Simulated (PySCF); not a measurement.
## What settings do to a single point of [Ra(NH3)]2+

The sound run of [Ra(NH3)]2+ (singlet) uses PySCF 2.14.0, RKS B3LYP, Ra CRENBL with ECP78, N def2-SVP, H def2-SVP; non-relativistic Hamiltonian with scalar-relativistic core potentials where named; density fitting; no spin-orbit coupling, grid (50, 194), threshold 1e-8 Eh and 55 cycles, at the relaxed geometry:

```xyz
5

Ra    0.0000    0.0000   -0.2128
N     0.0000    0.0000    2.6518
H     0.9314    0.0000    3.0926
H    -0.4657    0.8066    3.0926
H    -0.4657   -0.8066    3.0926
```

There Ra1 has a Mulliken charge of 1.81 e and the dipole about the centre of mass is 2.67 D. Each run below changes one thing and starts from free metal ions and neutral atoms unless it says otherwise; with 55 cycles, smearing, a level shift and second-order steps follow where DIIS fails, and their cycles count. Energy shifts count from the sound run.

| change | outcome | cycles | energy shift (eV) | largest force component (eV/Å) | charge on Ra1 (e) | dipole about the centre of mass (D) |
| --- | --- | --- | --- | --- | --- | --- |
| start from a density of up to 30 smeared cycles (not counted) | converged | 6 | 0.0000 | 0.01 | 1.81 | 2.67 |
| cycle limit 8 | converged | 7 | 0.0000 | 0.01 | 1.81 | 2.67 |

Q: One further run converged with energy shift (eV) 0.19, largest force component (eV/Å) 1.71, charge on Ra1 (e) 1.81, dipole about the centre of mass (D) 2.56. Which change was it?
A. all coordinates × 1.05
B. spin (2S) set to 8, limit 63 cycles
C. grid (30, 86)

A: A.

Q: And the other changes listed?

A: 
```csv
change,outcome,cycles,energy shift (eV),largest force component (eV/Å),charge on Ra1 (e),dipole about the centre of mass (D)
"grid (30, 86)",converged,7,-0.0013,0.09,1.81,2.66
"spin (2S) set to 8, limit 63 cycles",not converged,63,–,–,–,–
```

Forces carry noise of the integration grid, about 0.01 to 0.03 eV/Å.

Run times: 8 timed runs behind this (inputs of 5 atoms; 1 unconverged or failed) lasted 0.8 to 8.1 s of wall time each (median 2 s), on 2 threads of Arm Neoverse V2. The hosts were shared, so the times are rough.
